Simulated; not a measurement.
The first iterations of a band of C₃H₇FSSn (13 atoms, charge 0, multiplicity 1).

Computed with RKS BLYP-D4/def2-SVP.

```json
{
 "movable images": "7",
 "climbing image": "yes",
 "spring": "5.0 eV/Å²",
 "optimiser": "quadratic models (default)",
 "start path": "IDPP",
 "force threshold": "0.03 eV/Å",
 "iteration limit": "60",
 "end points": "relaxed"
}
```

First end point:

```xyz
13
Properties=species:S:1:pos:R:3
C -0.172 -1.051 2.180
S -0.158 -1.515 0.399
C 0.838 -0.214 -0.245
C 0.882 0.141 -1.567
Sn -1.200 1.887 -0.753
F -2.335 0.395 -1.458
H -0.726 -1.850 2.706
H -0.695 -0.087 2.325
H 0.857 -0.996 2.584
H 1.511 0.273 0.482
H 1.638 0.854 -1.924
H 0.230 -0.335 -2.313
H -0.650 2.463 -2.402
```

Last end point:

```xyz
13
Properties=species:S:1:pos:R:3
C -0.544 -0.940 2.165
S -0.632 -1.392 0.384
C 0.737 -0.470 -0.231
C 0.917 -0.146 -1.549
Sn -0.521 2.168 -0.755
F -2.059 1.116 -1.494
H 0.442 -1.205 2.595
H -1.330 -1.528 2.675
H -0.746 0.139 2.302
H 1.514 -0.221 0.512
H 1.865 0.292 -1.889
H 0.162 -0.391 -2.310
H 0.214 2.544 -2.390
```

| iteration | highest image above the first end (eV) | largest band force component (eV/Å) |
| --- | --- | --- |
| 1 | 0.172 | 0.752 |
| 2 | 0.071 | 0.277 |
| 3 | 0.078 | 0.348 |
| 4 | 0.061 | 0.106 |
| 5 | 0.060 | 0.065 |

Question: Does the band converge within its limit, and where does its top end?

Answer: It converged. It ended after 15 iterations with the highest image 0.056 eV above the first end. A vibrational analysis at the climbing image gives one clearly imaginary mode, 141i cm⁻¹: a first-order saddle point.

Time of the run: 6.1 min on 2 threads of Arm Neoverse V1 (shared host), peak memory 0.18 GiB.
